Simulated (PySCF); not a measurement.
## Correlation energy of At (astatine, neutral)

Starting occupation: [Xe] 4f14 5d10 6s2 6p5, 6p1/2 with m_j = -1/2, +1/2, 6p3/2 with m_j = -1/2, +1/2, +3/2. Computed with PySCF 2.14 in x2c-SVPall-2c (7s11p7d2f, 89 functions), with X2C-1e with screened-nucleus spin-orbit coupling, Gaussian nucleus. Frozen: [Kr] 4d10 4f14; 25 electrons correlated; the 22 highest virtual spinors left out.

MP2 pair energies summed by pair of shells (mhartree):

| pair | energy | share (%) |
| --- | --- | --- |
| 5d3/2-5d5/2 | -95.26 | 22.6 |
| 5d5/2-5d5/2 | -70.96 | 16.8 |
| 5d3/2-5d3/2 | -31.74 | 7.5 |
| 5d5/2-6s1/2 | -22.90 | 5.4 |
| 6p1/2-6p3/2 | -21.77 | 5.2 |
| 5d5/2-6p3/2 | -19.60 | 4.6 |
| 6p3/2-6p3/2 | -16.37 | 3.9 |
| 5d3/2-6s1/2 | -15.15 | 3.6 |
| 5d5/2-6p1/2 | -13.25 | 3.1 |
| 6p3/2-6s1/2 | -12.50 | 3.0 |
| 5d3/2-6p3/2 | -11.93 | 2.8 |
| 5d5/2-5p3/2 | -11.27 | 2.7 |
| 5p3/2-5p3/2 | -9.59 | 2.3 |
| 5d3/2-6p1/2 | -8.92 | 2.1 |
| 5p1/2-5p3/2 | -7.82 | 1.9 |
| 5d3/2-5p3/2 | -7.26 | 1.7 |
| 6p1/2-6p1/2 | -6.54 | 1.5 |
| 6p1/2-6s1/2 | -6.07 | 1.4 |
| 5d5/2-5p1/2 | -4.62 | 1.1 |
| 5d5/2-5s1/2 | -4.56 | 1.1 |
| 6s1/2-6s1/2 | -3.62 | 0.9 |
| 5d3/2-5p1/2 | -3.09 | 0.7 |
| 5d3/2-5s1/2 | -2.89 | 0.7 |
| 5p3/2-6p1/2 | -2.29 | 0.5 |
| 5p3/2-6s1/2 | -2.21 | 0.5 |
| 5p1/2-5p1/2 | -1.97 | 0.5 |
| 5p3/2-5s1/2 | -1.79 | 0.4 |
| 5p3/2-6p3/2 | -1.77 | 0.4 |
| 5s1/2-5s1/2 | -1.11 | 0.3 |
| 5p1/2-5s1/2 | -0.83 | 0.2 |

Total MP2 correlation energy: -422.25 mhartree.

This basis was not built for core-valence correlation, so the inner-shell part is incomplete.

Timing: the PySCF run behind this took 0.34 s (wall time) on one thread of Intel Xeon 6975P-C. The host was shared, so the time is rough. Work shared with other runs, such as the integrals, isn't counted.
